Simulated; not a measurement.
Isomers of C2H7InO, relaxed with PBE0-D4/def2-TZVP; electronic energies, one conformer each and not always the lowest. Functionals use def2-TZVPP; CBS adds triple-zeta CCSD(T) − MP2 to the MP2 limit of def2-TZVPP and def2-QZVPP.

Elements past krypton have def2 core potentials. Outer-core shells of In are correlated without core-valence functions. Spin–orbit coupling is left out.

Problem. Order them by energy at frozen-core CCSD(T)/CBS, lowest first. (An estimate is asked.)
A. `[CH3][In]([CH3])[OH]`
B. `C[O][InH][CH3]`
C. `CC[O][InH2]`

Solution. A (0.0 kcal/mol), B (22.1 kcal/mol), C (26.7 kcal/mol).

Problem. How do r2SCAN-D4, B3LYP, ωB97M-V, B3LYP-D4 place them (kcal/mol, against `[CH3][In]([CH3])[OH]`)? (Estimate.)

Solution. The calculation gave: 
| isomer | r2SCAN-D4 | B3LYP | ωB97M-V | B3LYP-D4 |
| --- | --- | --- | --- | --- |
| `C[O][InH][CH3]` | 19.8 | 19.4 | 20.1 | 18.9 |
| `CC[O][InH2]` | 23.5 | 23.9 | 23.6 | 22.7 |

B3LYP here is the variant with VWN-RPA as its local correlation; programs differ in this.

Wall times of runs on species here (11 atoms): PBE0-D4/def2-TZVPP single point (3 runs), 2.1 to 4.4 s each; PBE0-D4/def2-TZVP vibrational analysis (3 runs), 97 s to 5.3 min each. They ran on 2 to 4 threads of Arm Neoverse V2 (where recorded). Some hosts were shared with other jobs. The program was a development build.
